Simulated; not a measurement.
All-electron atom: S3+ in [He] 2s2 2p5.5 3s2 3p1 3d0.5 (fractional occupations, a model configuration).

Method: scalar-relativistic Kohn-Sham, B86b exchange with PBE correlation, spin-polarised, spherical densities, point nucleus; open shells are filled with parallel spins first; computed with a radial shooting solver on a logarithmic mesh with Libxc functionals.

Energy parts (eV):
part                      energy
total                 -10705.701
kinetic                10749.543
electron-nucleus      -24891.516
Hartree                 4088.980
exchange-correlation    -652.707

Orbitals (lengths in bohr, moments of r in powers of bohr; <r^-3> diverges for s and p1/2; r(90%) holds 90 % of the orbital's charge):
orbital  occ.  eigenvalue (eV)  r(90%)  <r^-3>
1s up       1        -2470.853   0.173       -
1s down     1        -2469.689   0.173       -
2s up       1        -266.9802   0.738       -
2s down     1        -264.8947   0.739       -
2p up       3        -213.0052   0.717   84.80
2p down   2.5        -210.6395   0.719   84.42
3s up       1         -56.1474    2.17       -
3s down     1         -53.6815    2.19       -
3p up       1         -43.8284    2.39   9.493
3p down     0         -41.4225    2.43   9.465
3d up     0.5         -26.6530    2.92  0.6453
3d down     0         -24.5664    3.01  0.6272

The highest occupied level is 3d up at -26.653 eV. The configuration is held as typed, so some empty levels lie below it. Summed over all electrons, <r^2> = 11.77 bohr^2, which gives a Langevin (diamagnetic) susceptibility term of -9.33 x 10^-6 cm^3/mol. Spin moment in Bohr magnetons: 2. The density falls to 0.001 e/bohr^3 at r = 3.19 bohr.

The calculation behind this took 0.11 s (wall time) on one thread (processor not recorded).
